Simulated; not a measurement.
Effect of the nuclear size on the berkelium ion Bk+, [Rn] 5f9 7s1. All-electron calculation, Dirac Kohn-Sham, exchange-only LDA, spin-unpolarised, spherical densities, finite nucleus; open shells fill j = l - 1/2 first; Fermi nuclear charge, rms radius 5.82 fm. Program: a radial shooting solver on a logarithmic mesh with Libxc functionals. The rms radius is varied about that value; shifts are against it.

rms radius (fm),total energy shift (eV),density at nucleus (e/bohr^3),1s1/2 shift (meV),2s1/2 shift (meV),6s1/2 shift (meV),6p1/2 shift (meV),7s1/2 shift (meV),5f7/2 shift (meV),7p1/2 (empty) shift (meV)
5.164,-124,1.016e+07,-47200,-8410,-28.3,-0.900,-2.47,2.75,0.370
5.4664,-67.1,9.792e+06,-25600,-4550,-15.3,-0.488,-1.34,1.49,0.200
5.8153,0,9.41e+06,0.000,0.000,0.000,0.000,0.000,0.000,0.000
6.2282,81.3,9.005e+06,31000,5510,18.5,0.596,1.62,-1.81,-0.242
6.7225,181,8.572e+06,69000,12300,41.3,1.34,3.61,-4.03,-0.538

Slopes of the eigenvalues against <r^2> in GHz/fm^2, as finite differences over the two radii next to the reference (eigenvalue slopes, not the field-shift constants of lines): 1s1/2 1530000, 2s1/2 273000, 6s1/2 919, 6p1/2 29.4, 7s1/2 80.2, 5f7/2 -89.5, 7p1/2 (empty) -12.0.

Timing: 5 timed runs behind this took 0.23 to 0.24 s of wall time each (median 0.23 s), on one thread (processor not recorded).
